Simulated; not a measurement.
A made-up structure of CHFLiSi, doublet:

```csv
atom,x (Å),y (Å),z (Å)
Li1,-1.1089,-1.6859,-0.0981
C2,0.3887,-0.3446,0.4212
F3,1.1548,-0.1137,1.4645
Si4,-0.3202,0.3340,-1.0399
H5,1.1864,-0.9991,0.6641
```

It is relaxed with PBE-D4/def2-SVP and then PBE0-D4/def2-TZVP. Atoms count as bonded within 1.22 times the sum of their covalent radii (H–H: 0.88 Å). The end point is not checked to be a true minimum.

**Question.** Does its bonding change? (A judgement: the text doesn't fix the answer.)

**Answer.** The calculation gives: No: no bond forms or breaks.

Where it ends: The first stage lowers the energy by 3.44 eV in 12 steps. It ends as CHFLiSi ([F][CH]1[Li][Si]1):
Li1  (-1.212, -1.629, 0.129)
C2  (0.628, -0.402, 0.369)
F3  (0.850, 0.163, 1.608)
Si4  (-0.234, 0.353, -0.990)
H5  (1.268, -1.294, 0.297)
(Å)

Labels in which every atom is bracketed show which atoms are joined, not bond orders.

For scale, one of the runs: PBE0-D4/def2-TZVP relaxation, 119 basis functions, launched by `dft run in.yaml --threads 2 --pin off --events-out ev --progress --plain --max-ram 4352MiB`. Hardware: 2 CPU threads of an Arm Neoverse V1, shared host. Wall time about 45 s.
